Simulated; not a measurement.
Reactions of `B[NH][Al]([F])[SH]`.

Isolated molecules relaxed with PBE0-D4/def2-TZVP; ΔE leaves out vibrations. CCSD(T)/CBS adds triple-zeta CCSD(T) − MP2 to the extrapolated MP2 energy (def2 sets, frozen cores). This one scheme is used for every species. For Ge outer-core shells are correlated without core-valence functions, which leaves a few kJ/mol of doubt a bond. Scalar relativity is left out up to krypton. Each species was taken in one conformer, which may not be the lowest. Close contacts that the SMILES don't draw, and that count in the energies: H···Al 2.02 Å in `B[NH][Al]([F])[SH]`.

(1) Order these by ΔE at CCSD(T)/CBS, lowest first. (Estimate.)
A. `B[NH][Al]([F])[SH]` + CH₃OH → `C[O][Al]([F])[SH]` + `BN`
B. `B[NH][Al]([F])[SH]` + `CC(O)F` → `BOC(C)F` + `[NH2][Al]([F])[SH]`
C. `B[NH][Al]([F])[SH]` + `[SiH3]CS` → `B[SiH2]CS` + `[NH2][Al]([F])[SH]`
D. `B[NH][Al]([F])[SH]` + `[OH][GeH3]` → `B[O][GeH3]` + `[NH2][Al]([F])[SH]`
E. `B[NH][Al]([F])[SH]` + `C[SiH2]CF` → `BC[SiH2]CF` + `[NH2][Al]([F])[SH]`
F. `B[NH][Al]([F])[SH]` + `O[SiH3]` → `[F][Al]([SH])[O][SiH3]` + `BN`
G. `B[NH][Al]([F])[SH]` + `CC(=O)Cl` → `[F][Al]([SH])[Cl]` + `BNC(C)=O`

Largest T1 diagnostic: 0.015, for `BNC(C)=O`.

Results:

(1) G (-99.9 kJ/mol), F (-88.8 kJ/mol), A (-61.3 kJ/mol), D (-22.4 kJ/mol), B (-12.7 kJ/mol), E (+104.4 kJ/mol), C (+150.0 kJ/mol).

Wall-clock times of runs on species here (5 to 13 atoms): PBE0-D4/def2-TZVP relaxation (18 runs), 2.2 to 64 s each on 2 to 4 threads, plus one NVIDIA H100 GPU for one of the runs; PBE0-D4/def2-TZVP vibrational analysis (15 runs), 9 s to 3.9 min each on 2 to 4 threads. They ran on various AMD EPYC, Arm Neoverse and Intel Xeon processors (where recorded). Some hosts and some GPUs were shared, so the times are rough. The program was a development build.
